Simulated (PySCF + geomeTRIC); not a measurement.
Species: C3H7N, SMILES `C=NCC` (C–N–C–C torsion 122°) (charge 0, multiplicity 1).

Q: Give a relaxed geometry from PBE0-D4/def2-TZVP in PySCF + geomeTRIC.

A: Several could match; the one computed here: the end point of this relaxation, one of several conformers (outside a Z-matrix the atoms follow the SMILES, hydrogens last).
Cartesian coordinates (Å) in one orientation:
```xyz
11

C      1.899    -0.036    -0.339
N      0.764     0.374    -0.690
C     -0.265     0.469     0.319
C     -1.462    -0.383    -0.061
H      2.692    -0.122    -1.082
H      2.145    -0.318     0.695
H      0.110     0.184     1.316
H     -0.573     1.518     0.371
H     -2.269    -0.255     0.664
H     -1.192    -1.441    -0.090
H     -1.832    -0.102    -1.048
```
